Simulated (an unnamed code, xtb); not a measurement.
PBE against PBE0 for [C2H7OSi]−, multiplicity 1. Each level is taken at its own relaxed geometries (xtb for GFN2-xTB; the unnamed code for the rest; where no basis is named, def2-TZVPD; DFT functionals carry a dispersion term only where D3 is named).

The structure compared is the lowest at PBE0 among those that both levels reach and that pass the checks made (modes over 15 cm⁻¹, clear bonding, no singlet with degenerate open orbitals and, where defined, T1 under 0.022 for singlets or 0.03 for open shells and <S²> within 0.1 of the pure value). Its geometry at PBE:

```xyz
11

C     -1.5155     0.2082     0.2738
Si    -0.0001    -0.5819    -0.6176
C      1.5155     0.2068     0.2747
O     -0.0008    -2.1622    -0.7019
H     -1.5666    -0.1269     1.3241
H     -1.4744     1.3123     0.2648
H     -2.4507    -0.1033    -0.2198
H      0.0007     0.1697    -1.9701
H      1.5653    -0.1278     1.3252
H      1.4757     1.3110     0.2651
H      2.4507    -0.1060    -0.2181
```
Charge -1, spin multiplicity 1.

| quantity | GFN2-xTB | PBE | PBE0 |
|---|---|---|---|
| mean C–H bond (Å) | 1.089 | 1.104 | (withheld) |
| mean C–Si bond (Å) | 1.925 | 1.928 | (withheld) |
| mean O–Si bond (Å) | 1.537 | 1.583 | (withheld) |
| mean Si–H bond (Å) | 1.509 | 1.547 | (withheld) |
| highest mode (cm⁻¹) | 3002 | 3016 | (withheld) |
| harmonic zero-point energy (kcal/mol) | 52.75 | 50.59 | (withheld) |

Problem. Estimate the withheld PBE0 values from the levels shown.

Solution. 
- mean C–H bond (Å), PBE0: 1.096
- mean C–Si bond (Å), PBE0: 1.914
- mean O–Si bond (Å), PBE0: 1.564
- mean Si–H bond (Å), PBE0: 1.536
- highest mode (cm⁻¹), PBE0: 3098
- harmonic zero-point energy (kcal/mol), PBE0: 52.21

PBE − PBE0: mean C–H bond (Å) +0.007; mean C–Si bond (Å) +0.014; mean O–Si bond (Å) +0.018; mean Si–H bond (Å) +0.011; highest mode (cm⁻¹) -82; harmonic zero-point energy (kcal/mol) -1.62.

The ab initio and DFT runs are restricted. Only some starts were tried; other isomers or loose complexes may lie lower. Modes are matched by rank, not by symmetry. 

PBE0 is itself an approximate functional, so these are differences between two approximations. Differences are taken before rounding.
Bonds are judged by distance (1.2 times the sum of covalent radii, 1.32 for bridging hydrogen, 1.5 where pieces are held stiffly; atoms across a flat four-ring of two O, N, S or halogen bridges, and doubly bridged s-block atoms, are not joined).
